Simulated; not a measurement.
**Nudged elastic band run: CH₇BClN**

Input:

```yaml
crystal:
  periodic: [false, false, false]
  atoms:
    - { symbol: B, position_ang: [0.088822, 0.191056, 0.084288] }
    - { symbol: H, position_ang: [0.209335, -0.684029, 0.906425] }
    - { symbol: Cl, position_ang: [1.587391, 0.304475, -1.017737] }
    - { symbol: H, position_ang: [-0.939845, 0.171889, -0.54697] }
    - { symbol: "N", position_ang: [0.083287, 1.583833, 0.923286] }
    - { symbol: H, position_ang: [1.001671, 1.679257, 1.358699] }
    - { symbol: C, position_ang: [-0.224764, 2.79377, 0.135139] }
    - { symbol: H, position_ang: [-1.225757, 2.680321, -0.282682] }
    - { symbol: H, position_ang: [-0.174427, 3.69324, 0.754115] }
    - { symbol: H, position_ang: [0.497203, 2.853792, -0.68028] }
    - { symbol: H, position_ang: [-0.589314, 1.479598, 1.682817] }
basis:
  gaussian: { orbitals: "6-31G*" }
hamiltonian:
  xc: pbe0
  dispersion: d4
neb:
  order_check: false
  images: 5
  f_tol: 0.05
  max_iterations: 60
  final_atoms:
    - { symbol: B, position_ang: [0.37889116, 0.5793086, -0.8288856] }
    - { symbol: H, position_ang: [-0.72587585, 0.45681292, 2.96236915] }
    - { symbol: Cl, position_ang: [1.62864703, -0.67765481, -0.95346193] }
    - { symbol: H, position_ang: [-0.63546225, 0.45066423, -1.44551053] }
    - { symbol: "N", position_ang: [0.60065579, 1.68425458, -0.02238] }
    - { symbol: H, position_ang: [1.47688315, 1.76075699, 0.47983984] }
    - { symbol: C, position_ang: [-0.31263762, 2.7889942, 0.17426396] }
    - { symbol: H, position_ang: [-1.21797767, 2.61239916, -0.41062681] }
    - { symbol: H, position_ang: [-0.59851282, 2.88742866, 1.22839169] }
    - { symbol: H, position_ang: [0.13020324, 3.73684444, -0.15441252] }
    - { symbol: H, position_ang: [-0.41121215, 0.46739302, 2.28751275] }
  initial_path:
    images:
      - { positions_ang: [[0.088822, 0.191056, 0.084288], [0.209335, -0.684029, 0.906425], [1.587391, 0.304475, -1.017737], [-0.939845, 0.171889, -0.54697], [0.083287, 1.583833, 0.923286], [1.001671, 1.679257, 1.358699], [-0.224764, 2.79377, 0.135139], [-1.225757, 2.680321, -0.282682], [-0.174427, 3.69324, 0.754115], [0.497203, 2.853792, -0.68028], [-0.589314, 1.479598, 1.682817]] }
      - { positions_ang: [[0.01277833, 0.13323506, 0.04276813], [0.09575459, -0.46414104, 1.10399547], [1.54495336, 0.16875992, -1.00586395], [-1.01610138, 0.15691009, -0.57372521], [0.19271906, 1.61225261, 0.81067001], [1.0674829, 1.69697408, 1.33649715], [-0.2308381, 2.82705099, 0.1243508], [-1.10590012, 2.67209666, -0.44990535], [-0.41176629, 3.56577606, 0.80449425], [0.50776076, 3.11600309, -0.51273565], [-0.34324112, 1.26228446, 1.63655436]] }
      - { positions_ang: [[-0.06326533, 0.07541412, 0.00124825], [-0.01782581, -0.24425307, 1.30156593], [1.50251572, 0.03304484, -0.99399091], [-1.09235776, 0.14193118, -0.60048042], [0.30215112, 1.64067221, 0.69805403], [1.13329481, 1.71469116, 1.31429531], [-0.2369122, 2.86033199, 0.1135626], [-0.98604324, 2.66387233, -0.61712871], [-0.64910559, 3.43831213, 0.85487349], [0.51831852, 3.37821419, -0.34519131], [-0.09716823, 1.04497093, 1.59029173]] }
      - { positions_ang: [[-0.139309, 0.01759317, -0.04027162], [-0.13140622, -0.02436511, 1.4991364], [1.46007808, -0.10267024, -0.98211786], [-1.16861415, 0.12695228, -0.62723563], [0.41158318, 1.66909182, 0.58543804], [1.19910671, 1.73240824, 1.29209346], [-0.2429863, 2.89361298, 0.1027744], [-0.86618636, 2.65564799, -0.78435206], [-0.88644488, 3.31084819, 0.90525274], [0.52887628, 3.64042528, -0.17764696], [0.14890465, 0.82765739, 1.54402909]] }
      - { positions_ang: [[0.03342439, 0.20483165, -0.30314295], [-0.32956276, 0.13602756, 1.98688065], [1.51626773, -0.29433176, -0.97256588], [-0.99089685, 0.23485626, -0.89999393], [0.47460738, 1.67414607, 0.38283203], [1.29169886, 1.74185782, 1.02134225], [-0.26620341, 2.85874005, 0.12660426], [-0.98345013, 2.64123172, -0.65977697], [-0.79046753, 3.16970835, 1.01296572], [0.39598527, 3.672565, -0.16990214], [-0.03780095, 0.70756927, 1.79185697]] }
      - { positions_ang: [[0.20615777, 0.39207013, -0.56601428], [-0.52771931, 0.29642024, 2.4746249], [1.57245738, -0.48599328, -0.9630139], [-0.81317955, 0.34276024, -1.17275223], [0.53763158, 1.67920032, 0.18022601], [1.384291, 1.75130741, 0.75059105], [-0.28942051, 2.82386713, 0.15043411], [-1.1007139, 2.62681544, -0.53520189], [-0.69449017, 3.02856851, 1.1206787], [0.26309425, 3.70470472, -0.16215733], [-0.22450655, 0.58748115, 2.03968486]] }
      - { positions_ang: [[0.37889116, 0.5793086, -0.8288856], [-0.72587585, 0.45681292, 2.96236915], [1.62864703, -0.67765481, -0.95346193], [-0.63546225, 0.45066423, -1.44551053], [0.60065579, 1.68425458, -0.02238], [1.47688315, 1.76075699, 0.47983984], [-0.31263762, 2.7889942, 0.17426396], [-1.21797767, 2.61239916, -0.41062681], [-0.59851282, 2.88742866, 1.22839169], [0.13020324, 3.73684444, -0.15441252], [-0.41121215, 0.46739302, 2.28751275]] }
```

Command:

```bash
$ dft run input.yaml --threads 1 --pin off --max-ram 2048MiB --backend cpu --events-out ev --progress --plain --runs-dir out
```

Output, in part (warnings, iteration lines, the closing report on the highest movable image, with atoms numbered from 0):

```
NEB end point (image 0): max|allowed force component| = 1.975e-2 eV/Å (the criterion of neb.relax_end_points is 1.000e-2)
NEB end point (image 6): max|allowed force component| = 1.464e-2 eV/Å (the criterion of neb.relax_end_points is 1.000e-2)
NEB iter   1: max|band force component| = 6.642e0 eV/Å  barrier→ = 5.0234 eV  barrier← = 4.7723 eV  Δτ_max = 0.2000 Å  (177 SCF iters)
NEB iter   2: max|band force component| = 5.086e0 eV/Å  barrier→ = 3.9357 eV  barrier← = 3.6846 eV  Δτ_max = 0.2000 Å  (142 SCF iters)
NEB iter   3: max|band force component| = 2.635e0 eV/Å  barrier→ = 2.8903 eV  barrier← = 2.6391 eV  Δτ_max = 0.2000 Å  (137 SCF iters)
NEB iter   4: max|band force component| = 1.897e0 eV/Å  barrier→ = 2.6639 eV  barrier← = 2.4128 eV  Δτ_max = 0.1978 Å  (137 SCF iters)
NEB iter   5: max|band force component| = 1.047e0 eV/Å  barrier→ = 2.3962 eV  barrier← = 2.1451 eV  Δτ_max = 0.1969 Å  (134 SCF iters)
NEB iter   6: max|band force component| = 6.700e-1 eV/Å  barrier→ = 2.1095 eV  barrier← = 1.8584 eV  Δτ_max = 0.1965 Å  (136 SCF iters)
NEB iter   7: max|band force component| = 1.139e0 eV/Å  barrier→ = 1.9214 eV  barrier← = 1.6703 eV  Δτ_max = 0.1004 Å  (135 SCF iters)
NEB iter   8: max|band force component| = 1.269e0 eV/Å  barrier→ = 1.6000 eV  barrier← = 1.3489 eV  Δτ_max = 0.0503 Å  (135 SCF iters)
NEB iter   9: max|band force component| = 9.702e-1 eV/Å  barrier→ = 1.4590 eV  barrier← = 1.2079 eV  Δτ_max = 0.0511 Å  (134 SCF iters)
NEB iter  10: max|band force component| = 1.070e0 eV/Å  barrier→ = 1.3016 eV  barrier← = 1.0505 eV  Δτ_max = 0.0500 Å  (135 SCF iters)
NEB iter  11: max|band force component| = 1.124e0 eV/Å  barrier→ = 1.1456 eV  barrier← = 0.8945 eV  Δτ_max = 0.1005 Å  (135 SCF iters)
NEB iter  12: max|band force component| = 1.600e0 eV/Å  barrier→ = 0.8646 eV  barrier← = 0.6135 eV  Δτ_max = 0.0500 Å  (133 SCF iters)
NEB iter  13: max|band force component| = 1.058e0 eV/Å  barrier→ = 0.8424 eV  barrier← = 0.5913 eV  Δτ_max = 0.1002 Å  (128 SCF iters)
NEB iter  14: max|band force component| = 5.316e-1 eV/Å  barrier→ = 0.8617 eV  barrier← = 0.6106 eV  Δτ_max = 0.2000 Å  (136 SCF iters)
NEB iter  15: max|band force component| = 5.396e-1 eV/Å  barrier→ = 1.0021 eV  barrier← = 0.7510 eV  Δτ_max = 0.0998 Å  (132 SCF iters)
NEB iter  16: max|band force component| = 7.663e-1 eV/Å  barrier→ = 1.0209 eV  barrier← = 0.7698 eV  CI = image 4  Δτ_max = 0.1003 Å  (133 SCF iters)
NEB iter  17: max|band force component| = 1.071e0 eV/Å  barrier→ = 1.0690 eV  barrier← = 0.8179 eV  CI = image 4  Δτ_max = 0.1001 Å  (134 SCF iters)
NEB iter  18: max|band force component| = 1.215e0 eV/Å  barrier→ = 1.0368 eV  barrier← = 0.7857 eV  CI = image 4  Δτ_max = 0.2000 Å  (133 SCF iters)
NEB iter  19: max|band force component| = 1.286e0 eV/Å  barrier→ = 1.0736 eV  barrier← = 0.8225 eV  CI = image 4  Δτ_max = 0.2000 Å  (134 SCF iters)
NEB iter  20: max|band force component| = 1.774e0 eV/Å  barrier→ = 1.0806 eV  barrier← = 0.8295 eV  CI = image 4  Δτ_max = 0.2000 Å  (133 SCF iters)
NEB iter  21: max|band force component| = 1.911e0 eV/Å  barrier→ = 1.0642 eV  barrier← = 0.8131 eV  CI = image 4  Δτ_max = 0.2000 Å  (131 SCF iters)
NEB iter  22: max|band force component| = 2.207e0 eV/Å  barrier→ = 1.0661 eV  barrier← = 0.8150 eV  CI = image 4  Δτ_max = 0.2000 Å  (133 SCF iters)
NEB iter  23: max|band force component| = 2.624e0 eV/Å  barrier→ = 1.1452 eV  barrier← = 0.8941 eV  CI = image 4  Δτ_max = 0.2000 Å  (133 SCF iters)
NEB iter  24: max|band force component| = 3.629e0 eV/Å  barrier→ = 1.9305 eV  barrier← = 1.6794 eV  CI = image 4  Δτ_max = 0.1993 Å  (129 SCF iters)
NEB iter  25: max|band force component| = 3.645e0 eV/Å  barrier→ = 1.8813 eV  barrier← = 1.6302 eV  CI = image 4  Δτ_max = 0.2000 Å  (134 SCF iters)
NEB iter  26: max|band force component| = 4.020e0 eV/Å  barrier→ = 1.9341 eV  barrier← = 1.6830 eV  CI = image 4  Δτ_max = 0.2000 Å  (131 SCF iters)
NEB iter  27: max|band force component| = 4.081e0 eV/Å  barrier→ = 2.0504 eV  barrier← = 1.7993 eV  CI = image 4  Δτ_max = 0.1985 Å  (130 SCF iters)
NEB iter  28: max|band force component| = 3.948e0 eV/Å  barrier→ = 2.1852 eV  barrier← = 1.9341 eV  CI = image 4  Δτ_max = 0.1979 Å  (133 SCF iters)
NEB iter  29: max|band force component| = 4.095e0 eV/Å  barrier→ = 2.2996 eV  barrier← = 2.0485 eV  CI = image 4  Δτ_max = 0.1977 Å  (127 SCF iters)
NEB iter  30: max|band force component| = 4.030e0 eV/Å  barrier→ = 2.5295 eV  barrier← = 2.2784 eV  CI = image 4  Δτ_max = 0.1975 Å  (127 SCF iters)
NEB iter  31: max|band force component| = 4.108e0 eV/Å  barrier→ = 2.6441 eV  barrier← = 2.3930 eV  CI = image 4  Δτ_max = 0.1987 Å  (133 SCF iters)
NEB iter  32: max|band force component| = 3.971e0 eV/Å  barrier→ = 3.1008 eV  barrier← = 2.8497 eV  CI = image 4  Δτ_max = 0.1992 Å  (137 SCF iters)
NEB iter  33: max|band force component| = 3.866e0 eV/Å  barrier→ = 3.1265 eV  barrier← = 2.8754 eV  CI = image 4  Δτ_max = 0.2000 Å  (135 SCF iters)
NEB iter  34: max|band force component| = 3.763e0 eV/Å  barrier→ = 3.3652 eV  barrier← = 3.1141 eV  CI = image 4  Δτ_max = 0.1992 Å  (135 SCF iters)
NEB iter  35: max|band force component| = 3.089e0 eV/Å  barrier→ = 3.6114 eV  barrier← = 3.3603 eV  CI = image 4  Δτ_max = 0.1992 Å  (141 SCF iters)
NEB iter  36: max|band force component| = 1.950e0 eV/Å  barrier→ = 3.4997 eV  barrier← = 3.2486 eV  CI = image 4  Δτ_max = 0.2000 Å  (133 SCF iters)
NEB iter  37: max|band force component| = 1.817e0 eV/Å  barrier→ = 3.1934 eV  barrier← = 2.9423 eV  CI = image 4  Δτ_max = 0.2000 Å  (134 SCF iters)
NEB iter  38: max|band force component| = 1.581e0 eV/Å  barrier→ = 2.7730 eV  barrier← = 2.5219 eV  CI = image 4  Δτ_max = 0.2000 Å  (134 SCF iters)
NEB iter  39: max|band force component| = 1.475e0 eV/Å  barrier→ = 2.5459 eV  barrier← = 2.2948 eV  CI = image 4  Δτ_max = 0.1995 Å  (135 SCF iters)
NEB iter  40: max|band force component| = 1.774e0 eV/Å  barrier→ = 2.2639 eV  barrier← = 2.0128 eV  CI = image 4  Δτ_max = 0.2000 Å  (135 SCF iters)
NEB iter  41: max|band force component| = 1.099e0 eV/Å  barrier→ = 2.1372 eV  barrier← = 1.8861 eV  CI = image 4  Δτ_max = 0.2000 Å  (131 SCF iters)
NEB iter  42: max|band force component| = 6.841e-1 eV/Å  barrier→ = 2.1427 eV  barrier← = 1.8916 eV  CI = image 4  Δτ_max = 0.1982 Å  (130 SCF iters)
NEB iter  43: max|band force component| = 4.621e-1 eV/Å  barrier→ = 2.0912 eV  barrier← = 1.8401 eV  CI = image 4  Δτ_max = 0.2000 Å  (134 SCF iters)
NEB iter  44: max|band force component| = 5.019e-1 eV/Å  barrier→ = 2.0775 eV  barrier← = 1.8264 eV  CI = image 4  Δτ_max = 0.1971 Å  (126 SCF iters)
NEB iter  45: max|band force component| = 1.038e0 eV/Å  barrier→ = 2.0662 eV  barrier← = 1.8151 eV  CI = image 4  Δτ_max = 0.0998 Å  (125 SCF iters)
NEB iter  46: max|band force component| = 2.674e-1 eV/Å  barrier→ = 2.0583 eV  barrier← = 1.8071 eV  CI = image 4  Δτ_max = 0.1984 Å  (126 SCF iters)
NEB iter  47: max|band force component| = 2.174e-1 eV/Å  barrier→ = 2.0500 eV  barrier← = 1.7989 eV  CI = image 4  Δτ_max = 0.2000 Å  (130 SCF iters)
NEB iter  48: max|band force component| = 7.808e-1 eV/Å  barrier→ = 2.0469 eV  barrier← = 1.7958 eV  CI = image 4  Δτ_max = 0.1011 Å  (129 SCF iters)
NEB iter  49: max|band force component| = 6.421e-1 eV/Å  barrier→ = 2.0462 eV  barrier← = 1.7951 eV  CI = image 4  Δτ_max = 0.1013 Å  (129 SCF iters)
NEB iter  50: max|band force component| = 1.422e-1 eV/Å  barrier→ = 2.0452 eV  barrier← = 1.7941 eV  CI = image 4  Δτ_max = 0.1974 Å  (132 SCF iters)
NEB iter  51: max|band force component| = 1.545e-1 eV/Å  barrier→ = 2.0450 eV  barrier← = 1.7939 eV  CI = image 4  Δτ_max = 0.0525 Å  (127 SCF iters)
NEB iter  52: max|band force component| = 7.109e-2 eV/Å  barrier→ = 2.0447 eV  barrier← = 1.7936 eV  CI = image 4  Δτ_max = 0.0441 Å  (126 SCF iters)
NEB iter  53: max|band force component| = 6.851e-2 eV/Å  barrier→ = 2.0445 eV  barrier← = 1.7934 eV  CI = image 4  Δτ_max = 0.0356 Å  (117 SCF iters)
NEB iter  54: max|band force component| = 2.444e-2 eV/Å  barrier→ = 2.0447 eV  barrier← = 1.7936 eV  CI = image 4  Δτ_max = 0.0000 Å  (243 SCF iters)
Total energy: -15831.06690313 eV, -581.7809780074 hartree
Atom 0 at     0.026444     0.346650     0.424022 Å, force    -0.001746     0.003876     0.009196 eV/Å
Atom 1 at     0.501810     0.075094     1.700524 Å, force    -0.000839     0.001472     0.002659 eV/Å
Atom 2 at     0.848198    -0.870243    -0.638773 Å, force     0.003292    -0.003147    -0.003420 eV/Å
Atom 3 at    -1.155595     0.238285     0.574669 Å, force     0.000897     0.000207    -0.001958 eV/Å
Atom 4 at     0.507820     1.802763     0.312404 Å, force    -0.007093     0.014088    -0.009796 eV/Å
Atom 5 at     1.411921     1.896328    -0.136598 Å, force     0.000317    -0.004449    -0.001680 eV/Å
Atom 6 at    -0.431061     2.853073    -0.039382 Å, force     0.002560    -0.006365     0.003486 eV/Å
Atom 7 at     0.032463     3.837020     0.082034 Å, force     0.000644     0.002074     0.001491 eV/Å
Atom 8 at    -0.792542     2.757425    -1.072795 Å, force    -0.000378     0.002798    -0.002669 eV/Å
Atom 9 at    -1.295910     2.803427     0.626917 Å, force    -0.000649    -0.001018    -0.001203 eV/Å
Atom 10 at     0.660054     1.007381     1.484078 Å, force     0.002996    -0.009537     0.003894 eV/Å
Dipole moment:     0.028574     0.661317     0.220815 e Å
```

It converged. Beside the main top the profile has a ripple of under 15 meV (maxima at images 2, 4), which may be a very shallow well or noise. Neighbouring images differ by up to 2.0 eV, so the band resolves the path poorly. A vibrational analysis at the climbing image gives one clearly imaginary mode, 1362i cm⁻¹: a first-order saddle point. The orbitals stay closed-shell, which can raise the energy where a bond breaks towards radicals; this wasn't checked here.

Final band (atoms are numbered from 1 in the order of the input):

```tsv
image	path coordinate (Å)	energy (eV)	B1–H2 (Å)	N5–H11 (Å)	H2–H11 (Å)
0	0.00	0.00	1.21	1.02	2.43
1	2.92	0.01	1.21	1.02	2.40
2	5.83	0.01	1.21	1.02	2.46
3	8.75	0.01	1.21	1.02	2.61
4	11.67	2.04	1.39	1.42	0.97
5	14.85	0.25	3.89	2.71	0.74
6	18.03	0.25	3.95	2.80	0.74
```

Run time: 16 min on 1 thread of Arm Neoverse V1, with other jobs on the host, peak memory 0.16 GiB.
